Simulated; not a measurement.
Isolated molecules relaxed with PBE0-D4/def2-TZVP; ΔE leaves out vibrations. CBS: MP2 limit from def2 TZ/QZ plus the TZ coupled-cluster correction, frozen cores. DFT in def2-TZVPP. Elements past krypton have def2 core potentials. For Br, Hf outer-core shells are correlated without core-valence functions, which leaves a few kJ/mol of doubt a bond. Scalar relativity is left out up to krypton. Each species was taken in one conformer, which may not be the lowest. Close contacts that the SMILES don't draw, and that count in the energies: H···Hf 2.70 Å in `C[S][Hf]([F])([F])[F]`.

`CSB(F)[SiH3]` + `[F][Hf]([F])([F])[Br]` → `FB([SiH3])Br` + `C[S][Hf]([F])([F])[F]`  (redistribution)

```tsv
level	ΔE (eV)
ωB97M-V	0.76
B2PLYP	0.75
```

Task: What does CCSD(T)/CBS give? (Estimate.)

Result: the program gave: +0.72 eV. The listed levels differ from it by 0.04, 0.03 eV.

Largest T1 diagnostic among the species: 0.016.

In def2-TZVPP, CCSD(T) changes the Hartree–Fock value by −0.11 eV (the triples alone add −0.01 eV) and MP2 changes it by −0.12 eV.

CCSD(T)/CBS has its own doubt, a few kJ/mol and more with outer-core shells, so smaller differences from it don't rank the levels.

Wall times of runs on species here (5 to 11 atoms): PBE0-D4/def2-TZVPP single point (4 runs), 1.9 to 6 s each; PBE0-D4/def2-TZVP vibrational analysis (2 runs), 50 to 72 s each. They ran on 2 to 4 threads of Arm Neoverse V1 or Intel Xeon 6975P-C (where recorded). Some hosts were shared with other jobs. The program was a development build.
